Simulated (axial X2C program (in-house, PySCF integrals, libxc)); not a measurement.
# BhH: from the spin-free to the two-component result

Calculated with an in-house relativistic program for diatomic molecules. Spin-free means the one-electron spin-free X2C Hamiltonian; two-component (2c) means X2C with spin–orbit coupling and atomic mean-field two-electron Coulomb and Gaunt terms, so the difference of the two also holds small scalar two-electron terms. Basis: Bh dyall-v3z [14s16p12d9f2g], H dyall-v3z [6s2p1d] (cores contracted in-house); Gaussian nuclei, density fitting, unrestricted open shells. Masses: Bh 270 u (mass number), H 1.008 u.

Spin-free state: M_S = 2, Λ = 0 (beyond evenly filled blocks: π+α, π-α, δ+α, δ-α); fragments Bh + H.

| level | Re (Å) | ωe (cm⁻¹) | De (eV) | μ (D) |
| --- | --- | --- | --- | --- |
| PBE0 | 1.681 | 2130.0 | 2.125 | -0.89 |
| PBE | 1.691 | 2079.8 | 2.267 | -0.79 |
| BHandHLYP | 1.682 | 2136.6 | 2.106 | -0.97 |

Dipoles are positive if H is the positive end.

Two-component determinant lowest at the distance of the search:

Ω = 2 (⟨Sz⟩ = 1.84, ⟨Lz⟩ = 0.16 at PBE0); fragments Bh + H.

| level | Re (Å) | ωe (cm⁻¹) | De (eV) | μ (D) |
| --- | --- | --- | --- | --- |
| PBE0 | 1.686 | 2086.6 | 2.034 | -0.60 |
| PBE | 1.694 | 2038.8 | 2.109 | -0.59 |
| BHandHLYP | 1.690 | 2084.0 | 2.022 | -0.59 |

(1) From the two tables, how do the constants change at the PBE0 level (2c against spin-free)?

One determinant describes the state; a PBE0 search over occupations chose it and may have missed a lower one. Dissociation energies refer to the lowest single-determinant-based atoms at the same level and basis. Density functionals use the spin component along the axis (collinear). The functionals have no current-density term, which raises determinants with orbital currents, atoms included. With several unpaired electrons one determinant need not be a pure state. A state of lower Ω lies just above, and one determinant can place such states too high, so the state shown need not be the lowest. The search has Ω = 0 only 0.12 eV up. Open-shell Ω = 0 determinants with evenly filled partner blocks cannot be reached by this program, so the Ω shown need not be the lowest component. The determinant is spin-polarised beyond a pure state at some levels (its spin-free form has ⟨S²⟩ too high), which makes Re and μ there less reliable.

Results:

(1) At the PBE0 level Re rises by 0.005 Å and ωe drops by 43.4 cm⁻¹; De changes by -0.091 eV.

Time and hardware: 6 timed runs behind this (inputs of 2 atoms) took 5.4 to 20 s of wall time each (median 12 s), on one thread (processor not recorded).
